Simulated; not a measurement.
Start from `C#[C][Hf]([OH])([Cl])[N](C)C` and change one atom or group to get `CC[N](CC)[Hf]([OH])([Cl])[N](C)C`.

PBE0-D4/def2-TZVP geometries, multiplicity 1. Each molecule was computed in one conformer, which needn't be the lowest.

Elements past krypton have def2 core potentials.

```csv
property,`C#[C][Hf]([OH])([Cl])[N](C)C`
LUMO energy (ωB97M-V/def2-TZVPP) / eV,0.91
HOMO energy (PBE0/def2-TZVPP) / eV,-6.78
size of the dipole moment (ωB97M-V/def2-TZVPP) / D,2.58
HOMO–LUMO gap (ωB97M-V/def2-TZVPP) / eV,9.91
HOMO–LUMO gap (B3LYP/def2-TZVPP) / eV,5.28
HOMO–LUMO gap (PBE/def2-TZVPP) / eV,3.63
```

(1) Give the same properties after the change, and the shifts. (An estimate is asked.)

## Answers

(1) The program gave:
| property | `CC[N](CC)[Hf]([OH])([Cl])[N](C)C` | shift |
| --- | --- | --- |
| LUMO energy (ωB97M-V/def2-TZVPP) / eV | 1.38 | 0.47 |
| HOMO energy (PBE0/def2-TZVPP) / eV | -6.39 | 0.39 |
| size of the dipole moment (ωB97M-V/def2-TZVPP) / D | 3.13 | 0.55 |
| HOMO–LUMO gap (ωB97M-V/def2-TZVPP) / eV | 10.04 | 0.13 |
| HOMO–LUMO gap (B3LYP/def2-TZVPP) / eV | 6.02 | 0.74 |
| HOMO–LUMO gap (PBE/def2-TZVPP) / eV | 4.29 | 0.66 |

With PBE0 the HOMO rises by 0.39 eV and the LUMO rises by 1.15 eV, so the gap widens by about 0.76 eV. PBE moves the HOMO by 0.42 eV and ωB97M-V by 0.36 eV. Dipoles are sizes alone; their direction can turn.

B3LYP here is the variant with VWN-RPA as its local correlation; programs differ in this.

Positive LUMOs are unbound, so they and the gaps depend on the basis.

Wall times of runs on species here (16 to 28 atoms): PBE0-D4/def2-TZVPP single point (2 runs), 2.1 to 3.9 s each on one NVIDIA H100 GPU, with 2 to 11 threads; PBE0-D4/def2-TZVP vibrational analysis, 2.9 min on one NVIDIA H100 GPU, with 2 threads. The processor was AMD EPYC 7R13. The hosts and some GPUs were shared, and the program was a development build.
